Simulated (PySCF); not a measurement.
H₈N₃Si₃, charge +1, singlet, geometry from GFN2-xTB (a state made from the parent by changing its charge); DF-R2SCAN/STO-3G run with PySCF.

Input for PySCF:
```python
from pyscf import gto, scf, dft

mol = gto.Mole()
mol.atom = '''
    N     0.622998   -1.540362    0.082508
    Si    1.739642   -0.325330   -0.188978
    N     1.114053    1.225504   -0.168911
    Si   -0.602852    1.733003    0.009285
    N    -1.496396    0.255264   -0.127573
    Si   -1.160190   -1.396052    0.273509
    H     0.950289   -2.494756    0.133325
    H     3.130920   -0.594439   -0.434348
    H     1.747636    2.003855   -0.284121
    H    -0.887524    2.576302   -1.144453
    H    -0.674031    2.357173    1.327842
    H    -2.470034    0.410446   -0.340960
    H    -1.738564   -2.265472   -0.742995
    H    -1.415671   -1.738631    1.670112
'''
mol.basis = 'sto-3g'
mol.charge = 1
mol.spin = 0
mol.verbose = 4
mol.build()

mf = dft.RKS(mol)
mf.xc = 'r2scan'
mf = mf.density_fit(auxbasis='def2-universal-jkfit')
mf.kernel()
```

What the program printed (banner, timings and long lists left out):

```
PySCF version 2.14.0

[INPUT] verbose = 4
[INPUT] num. atoms = 14
[INPUT] num. electrons = 70
[INPUT] charge = 1
[INPUT] spin (= nelec alpha-beta = 2S) = 0
[INPUT] symmetry False subgroup None
[INPUT] Mole.unit = angstrom
[INPUT] Symbol           X                Y                Z      unit          X                Y                Z       unit  Magmom
[INPUT]  1 N      0.622998000000  -1.540362000000   0.082508000000 AA    1.177295596152  -2.910862312687   0.155917523086 Bohr   0.0
[INPUT]  2 Si     1.739642000000  -0.325330000000  -0.188978000000 AA    3.287446934791  -0.614784600105  -0.357116663568 Bohr   0.0
[INPUT]  3 N      1.114053000000   1.225504000000  -0.168911000000 AA    2.105255058250   2.315866924559  -0.319195529426 Bohr   0.0
[INPUT]  4 Si    -0.602852000000   1.733003000000   0.009285000000 AA   -1.139225173646   3.274901043050   0.017546107067 Bohr   0.0
[INPUT]  5 N     -1.496396000000   0.255264000000  -0.127573000000 AA   -2.827778613895   0.482379049461  -0.241078030889 Bohr   0.0
[INPUT]  6 Si    -1.160190000000  -1.396052000000   0.273509000000 AA   -2.192441352459  -2.638155935651   0.516857102604 Bohr   0.0
[INPUT]  7 H      0.950289000000  -2.494756000000   0.133325000000 AA    1.795785949187  -4.714405587615   0.251947735558 Bohr   0.0
[INPUT]  8 H      3.130920000000  -0.594439000000  -0.434348000000 AA    5.916581317923  -1.123326907760  -0.820798762753 Bohr   0.0
[INPUT]  9 H      1.747636000000   2.003855000000  -0.284121000000 AA    3.302553405430   3.786737143340  -0.536910876238 Bohr   0.0
[INPUT] 10 H     -0.887524000000   2.576302000000  -1.144453000000 AA   -1.677177288978   4.868505194169  -2.162702732437 Bohr   0.0
[INPUT] 11 H     -0.674031000000   2.357173000000   1.327842000000 AA   -1.273733989467   4.454411398219   2.509257716695 Bohr   0.0
[INPUT] 12 H     -2.470034000000   0.410446000000  -0.340960000000 AA   -4.667687778364   0.775630528923  -0.644321019432 Bohr   0.0
[INPUT] 13 H     -1.738564000000  -2.265472000000  -0.742995000000 AA   -3.285409810028  -4.281121622871  -1.404057061921 Bohr   0.0
[INPUT] 14 H     -1.415671000000  -1.738631000000   1.670112000000 AA   -2.675230472489  -3.285536421679   3.156054277350 Bohr   0.0

nuclear repulsion = 458.306941743383
number of shells = 32
number of NR pGTOs = 150
number of NR cGTOs = 50
basis = sto-3g
ecp = {}

******** <class 'pyscf.df.df_jk.DFRKS'> ********
method = DFRKS
initial guess = minao
damping factor = 0
level_shift factor = 0
DIIS = <class 'pyscf.scf.diis.CDIIS'>
diis_start_cycle = 1
diis_space = 8
diis_damp = 0
SCF conv_tol = 1e-09
SCF conv_tol_grad = None
SCF max_cycles = 50
direct_scf = False
XC library pyscf.dft.libxc version 7.1.2
    S. Lehtola, C. Steigemann, M. J. T. Oliveira, and M. A. L. Marques,  SoftwareX 7, 1–5 (2018)
XC functionals = r2scan
    J. W. Furness, A. D. Kaplan, J. Ning, J. P. Perdew, and J. Sun,  J. Phys. Chem. Lett. 11, 8208–8215 (2020)
    J. W. Furness, A. D. Kaplan, J. Ning, J. P. Perdew, and J. Sun,  J. Phys. Chem. Lett. 11, 9248–9248 (2020)
    J. W. Furness, A. D. Kaplan, J. Ning, J. P. Perdew, and J. Sun,  J. Phys. Chem. Lett. 11, 8208–8215 (2020)
    J. W. Furness, A. D. Kaplan, J. Ning, J. P. Perdew, and J. Sun,  J. Phys. Chem. Lett. 11, 9248–9248 (2020)
radial grids:
    Treutler-Ahlrichs [JCP 102, 346 (1995); DOI:10.1063/1.469408] (M4) radial grids

becke partition: Becke, JCP 88, 2547 (1988); DOI:10.1063/1.454033
pruning grids: <function nwchem_prune>
grids dens level: 3
symmetrized grids: False
atomic radii adjust function: <function treutler_atomic_radii_adjust>
small_rho_cutoff = 0
Set gradient conv threshold to 3.16228e-05
Initial guess from minao.
tot grids = 177712
init E= -1025.49314074273
  HOMO = -0.336050195825824  LUMO = -0.056277096301048  gap/eV = 7.61301
cycle= 1 E= -1024.86824319548  delta_E= 0.625  |g|= 0.88  |ddm|= 4.74
  HOMO = -0.0952191471752979  LUMO = -0.0613559031644953  gap/eV = 0.92147
cycle= 2 E= -1024.30802380217  delta_E= 0.56  |g|= 1.55  |ddm|= 3.53
  HOMO = -0.297285384211857  LUMO = -0.110065093473347  gap/eV = 5.09452
cycle= 3 E= -1025.12563942489  delta_E= -0.818  |g|= 0.151  |ddm|= 2.64
  HOMO = -0.247160369289445  LUMO = -0.131970648388746  gap/eV = 3.13447
cycle= 4 E= -1025.13379896576  delta_E= -0.00816  |g|= 0.0522  |ddm|= 0.333
  HOMO = -0.257465456915506  LUMO = -0.133337285620307  gap/eV = 3.37770
cycle= 5 E= -1025.13434483087  delta_E= -0.000546  |g|= 0.0311  |ddm|= 0.117
  HOMO = -0.25558542586606  LUMO = -0.132674008375606  gap/eV = 3.34459
cycle= 6 E= -1025.13468881461  delta_E= -0.000344  |g|= 0.00263  |ddm|= 0.0469
  HOMO = -0.255857032966385  LUMO = -0.132484492037354  gap/eV = 3.35714
cycle= 7 E= -1025.13468836464  delta_E= 4.5e-07  |g|= 0.00311  |ddm|= 0.00817
  HOMO = -0.255918591986192  LUMO = -0.132467185108538  gap/eV = 3.35928
cycle= 8 E= -1025.13469158593  delta_E= -3.22e-06  |g|= 0.000241  |ddm|= 0.00475
  HOMO = -0.255928614653694  LUMO = -0.132489495171468  gap/eV = 3.35895
cycle= 9 E= -1025.1346916062  delta_E= -2.03e-08  |g|= 3.89e-05  |ddm|= 0.000382
  HOMO = -0.255931617335156  LUMO = -0.132487940455169  gap/eV = 3.35907
cycle= 10 E= -1025.13469160684  delta_E= -6.4e-10  |g|= 5.61e-06  |ddm|= 7.93e-05
  HOMO = -0.255932965614604  LUMO = -0.132487100840512  gap/eV = 3.35913
Extra cycle  E= -1025.13469160683  delta_E= 9.32e-12  |g|= 8.01e-06  |ddm|= 2.25e-05
converged SCF energy = -1025.13469160683
```
